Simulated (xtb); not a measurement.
Be(Br)(iPr) (C3H7BeBr), SMILES [Br][Be][CH](C)C. All values are semi-empirical tight-binding results from xtb (GFN2-xTB unless named), good for trends rather than for accurate numbers. Geometry optimised at GFN2-xTB. One conformer was computed; it need not be the lowest.

Optimised geometry:

```xyz
12

Be    -0.2465     0.0584    -0.0549
Br     1.1503     0.7983     1.0808
C     -1.5114    -0.6074    -1.0521
C     -1.8476    -2.0728    -0.7090
C     -1.2276    -0.5274    -2.5655
H     -2.4595    -0.0657    -0.9181
H     -2.6676    -2.4276    -1.3349
H     -0.9933    -2.7242    -0.8810
H     -2.1492    -2.1767     0.3312
H     -1.0688     0.5005    -2.8847
H     -2.0713    -0.9289    -3.1285
H     -0.3453    -1.1054    -2.8321
```
Charge 0, spin multiplicity 1.

For metal compounds this method's bond lengths and energies can be far off.

| Item | Result |
|---|---|
| point group as xtb finds it | Cs |
| orbital gap | 4.85 eV |
| zero-point energy | 59.1 kcal/mol |
| G − E(el) at 298.15 K (modified RRHO) | 38.4 kcal/mol |

Computed atomic charges and the Wiberg bond orders between heavy atoms:
charges (e) Be1 0.55, Br2 -0.34, C3 -0.19, C4 -0.10, C5 -0.10, H6 0.03, H7 0.04, H8 0.02, H9 0.02, H10 0.02, H11 0.04, H12 0.02. Bond orders Be1–Br2 1.14, Be1–C3 0.96, C3–C4 1.00, C3–C5 1.00.
